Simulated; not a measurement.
`CC([SiH3])CCl` + `C=CC[SiH3]` → `C=C([SiH3])C[SiH3]` + `CCCCl`  (formal exchange of groups at the Si–C bond)

Program: an electronic-structure code. Geometries: PBE0-D4/def2-TZVP. ΔE: electronic, gas phase. CCSD(T)/CBS is the MP2 limit (def2-TZVPP, def2-QZVPP) plus CCSD(T) − MP2 in def2-TZVPP, frozen cores. Functionals use def2-TZVPP. B3LYP here is the variant with VWN-RPA as its local correlation; programs differ in this. Each species was taken in one conformer, which may not be the lowest.

```csv
level,ΔE (eV)
r2SCAN-D4,-0.08
PBE0-D4,-0.09
ωB97X-V,-0.09
B3LYP,-0.09
HF/def2-QZVPP,-0.11
HF/CBS(def2),-0.11
MP2/CBS(def2),-0.09
CCSD/CBS(def2),-0.09
```

(1) What does CCSD(T)/CBS give? (An estimate is asked.)

Largest T1 diagnostic among the species: 0.011.

Results:

(1) The program gave: -0.09 eV. The listed levels differ from it by 0.01, 0.00, 0.00, 0.00, -0.02, -0.02, 0.00, 0.00 eV.

CCSD(T)/CBS has its own doubt, a few kJ/mol and more with outer-core shells, so smaller differences from it don't rank the levels.

Wall-clock times of runs on species here (11 to 15 atoms): PBE0-D4/def2-TZVPP single point (4 runs), 3.8 to 5.5 s each; CCSD(T)/def2-TZVPP single point (4 runs), 2.2 to 11 min each. They ran on 2 to 4 threads of various Arm Neoverse and Intel Xeon processors. The hosts were shared with other jobs. The program was a development build.
